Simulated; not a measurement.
Two isomers of CH8AlNSi: A = `C[NH][AlH][SiH3]`, B = `[NH2][AlH][CH2][SiH3]`.

Calculated with an electronic-structure code (gas phase, PBE0-D4/def2-TZVP geometries, no zero-point term in ΔE). CCSD(T)/CBS adds triple-zeta CCSD(T) − MP2 to the extrapolated MP2 energy (def2 sets, frozen cores). DFT in def2-TZVPP. B3LYP here is the variant with VWN-RPA as its local correlation; programs differ in this. Each species was taken in one conformer, which may not be the lowest.

**Question.** Which isomer does CCSD(T)/CBS put lower? Give the gap. (Estimate.)

**Answer.** The program gave: B, by 89.8 kJ/mol.

**Question.** Give E(B) − E(A) in kJ/mol with B3LYP, CCSD/def2-TZVPP, B2PLYP, MP2/def2-TZVPP, B3LYP-D4, CCSD(T)/def2-TZVPP, r2SCAN-D4. (Estimate.)

**Answer.** The program gave: B3LYP -79.7, CCSD/def2-TZVPP -85.5, B2PLYP -86.5, MP2/def2-TZVPP -98.4, B3LYP-D4 -82.3, CCSD(T)/def2-TZVPP -85.4, r2SCAN-D4 -87.2. None reverses the order clearly.

**Question.** Does the order hold for the free energy at 298.15 K (harmonic terms from PBE0-D4)? (An estimate is asked.)

**Answer.** The calculation gave: Yes: G(B) − G(A) = -94.4 kJ/mol, for one conformer each. Modes under 60 cm⁻¹, often nearly free rotors, make the harmonic entropy too high.

Largest T1 diagnostic: 0.013.

From PBE to PBE0 (25 % exact exchange), in def2-TZVPP and without D4, E(B) − E(A) moves by −5.9 kJ/mol. Leaving LDA and LC-ωPBE aside and taking each functional with its dispersion term where it has one, the values, not all of them listed here, spread over 23.4 kJ/mol, from ωB97M-V to revPBE-D4.

Wall times of runs on species here (12 atoms): revPBE-D4/def2-TZVPP single point (2 runs), 1.6 to 2 s each; PBE0-D4/def2-TZVPP single point (2 runs), 3.6 s each; wB97M-V/def2-TZVPP single point (2 runs), 8.5 to 10 s each; PBE0-D4/def2-TZVP vibrational analysis (2 runs), 2.3 to 2.4 min each. They ran on 4 threads of Intel Xeon Platinum 8375C or virtual AMD Turin. The hosts were shared with other jobs. The program was a development build.
